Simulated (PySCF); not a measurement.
C9H10O2.
Bonds: C1–C2 (double), C2–C3, C3–C4 (double), C4–C5, C5–C6, C6–O7 (double), C6–O8, O8–C9, C5–C10 (double), C10–C11, C3–C11. Hydrogens: H12, H13 on C1; H14 on C2; H15 on C4; H16, H17, H18 on C9; H19 on C10; H20, H21 on C11.

Probes without a nucleus sit at each ring's centroid and 1 Å off its mean plane on both sides; NICS is minus the shielding there, NICSzz its component along the normal. Level: GIAO PBE0/pcSseg-1 (PySCF, non-relativistic, gas phase) on the GFN2-xTB geometry, one conformer.

Ring bond lengths (Å), with Mayer bond orders in brackets: C3–C4 1.354 (1.62), C4–C5 1.446 (1.06), C5–C10 1.353 (1.70), C10–C11 1.487 (1.06), C11–C3 1.503 (1.06).

Task: Give the NICS values of each ring in ppm.

Result: 
```csv
ring,type,NICS(0),"NICS(1), two faces","NICS(1)zz, two faces",rms pucker (Å),"centre to ring atoms, mean (Å)"
C3–C4–C5–C10–C11,"5-membered carbocycle; formal bonds 2 double, 3 single",-1.4,-4.7 / -4.7,-7.1 / -7.1,0.00,1.22
```

Task: What do they say, and how far can they be read as aromaticity?

Result: 
- C3–C4–C5–C10–C11: mean NICS(1)zz -7.1 ppm, shielded. C11 has four or more neighbours, so the value isn't read as a sign of a π ring current.

Task: What field does 7.05 T along the ring normal induce along that normal at the second NICS(1) probe listed for ring C3–C4–C5–C10–C11, 1 Å off the ring?

Result: NICSzz × B0 = -7.1 ppm × 7.05 T = -50 μT, against the applied field.

Shape of the structure used: `[CH2:1]=[CH:2][C:3]1=[CH:4][C:5]([C:6](=[O:7])[O:8][CH3:9])=[CH:10][CH2:11]1`: C1–C2–C3–C4 180°, C4–C5–C6–O7 180°, C5–C6–O8–C9 180°.

Cost: the PBE0/pcSseg-1 NMR shielding run behind this (21 atoms in its input) took 77 s of wall time on one thread (processor not recorded).
